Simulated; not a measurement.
Results of a calculation; reference values are marked as such.
All-electron atom: the germanium ion Ge+ in [Ar] 3d10 4s2 4p1 (the NIST ground configuration). Level of theory: Dirac Kohn-Sham, PBE, spin-unpolarised, spherical densities, finite nucleus; open shells fill j = l - 1/2 first; Fermi nuclear charge, rms radius 4.0742 fm (a radial shooting solver on a logarithmic mesh with Libxc functionals).

Spin-orbit splittings of the eigenvalues, e(l+1/2) - e(l-1/2), with zeta = 2 splitting/(2l+1) and mean radii in bohr:

| shell | occ. | splitting (eV) | zeta (eV) | <r> j=l-1/2 | <r> j=l+1/2 |
|---|---|---|---|---|---|
| 2p | 6 | 31.87 | 21.25 | 0.1812 | 0.1848 |
| 3p | 6 | 4.276 | 2.851 | 0.6398 | 0.6505 |
| 3d | 10 | 0.5856 | 0.2342 | 0.7319 | 0.7372 |
| 4p | 1 | 0.2430 | 0.1620 | 2.531 | 2.570 |

Time and hardware: the calculation behind this took 0.11 s of wall time on one thread (processor not recorded).
